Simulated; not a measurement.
Reactions of BF$_{2}$H$_{4}$NSi (`BN[SiH](F)F`).

Gas-phase electronic energies from the program, PBE0-D4/def2-TZVP geometries. CCSD(T)/CBS is the MP2 limit (def2-TZVPP, def2-QZVPP) plus CCSD(T) − MP2 in def2-TZVPP, frozen cores. This one scheme is used for every species. DFT in def2-TZVPP. For Ga, Ge outer-core shells are correlated without core-valence functions, which leaves a few kJ/mol of doubt a bond. Scalar relativity is left out up to krypton. Each species was taken in one conformer, which may not be the lowest.

| reaction | CCSD(T)/CBS(def2) (kJ/mol) |
| --- | --- |
| `BN[SiH](F)F` + `BNCC` → `BN(B)CC` + `N[SiH](F)F` | 33 |
| `BN[SiH](F)F` + `[NH2][GeH3]` → `F[SiH](F)[NH][GeH3]` + `BN` | ? |
| `BN[SiH](F)F` + `[CH3][AlH][OH]` → `[CH3][AlH][O][SiH](F)F` + `BN` | -87 |
| `BN[SiH](F)F` + `[SiH3]S` → `F[SiH](F)S[SiH3]` + `BN` | -4 |
| `BN[SiH](F)F` + `B1N[SiH2]1` → `BN1B[SiH2]1` + `N[SiH](F)F` | 45 |
| `BN[SiH](F)F` + `CN[SiH2]N` → `BN[SiH2]NC` + `N[SiH](F)F` | -8 |
| `BN[SiH](F)F` + `O[SiH2]O` → `O[SiH2]O[SiH](F)F` + `BN` | ? |
| `BN[SiH](F)F` + `C[Si](O)(O)O` → `BO[Si](C)(O)O` + `N[SiH](F)F` | ? |
| `BN[SiH](F)F` + `N[SiH](Cl)Cl` → `F[SiH](F)N[SiH](Cl)Cl` + `BN` | -16 |
| `BN[SiH](F)F` + `[F][GaH2]` → `[BH2][GaH][F]` + `N[SiH](F)F` | 144 |

Question: Fill in the missing values. (Best estimate.)

Answer: Computed: `BN[SiH](F)F` + `[NH2][GeH3]` → `F[SiH](F)[NH][GeH3]` + `BN`: -25.9 kJ/mol; `BN[SiH](F)F` + `O[SiH2]O` → `O[SiH2]O[SiH](F)F` + `BN`: -74.4 kJ/mol; `BN[SiH](F)F` + `C[Si](O)(O)O` → `BO[Si](C)(O)O` + `N[SiH](F)F`: -2.1 kJ/mol.

Largest T1 diagnostic: 0.014, for `[F][GaH2]`.

Wall times of runs on species here (4 to 14 atoms): PBE0-D4/def2-TZVPP single point (23 runs), 0.65 to 3.9 s each on 2 to 4 threads, plus one NVIDIA H100 GPU for 2 of the runs; PBE0-D4/def2-TZVP vibrational analysis (16 runs), 9 s to 2.9 min each on 2 to 4 threads. They ran on various AMD EPYC, Arm Neoverse and Intel Xeon processors (where recorded). Some hosts and some GPUs were shared, and the program was a development build.
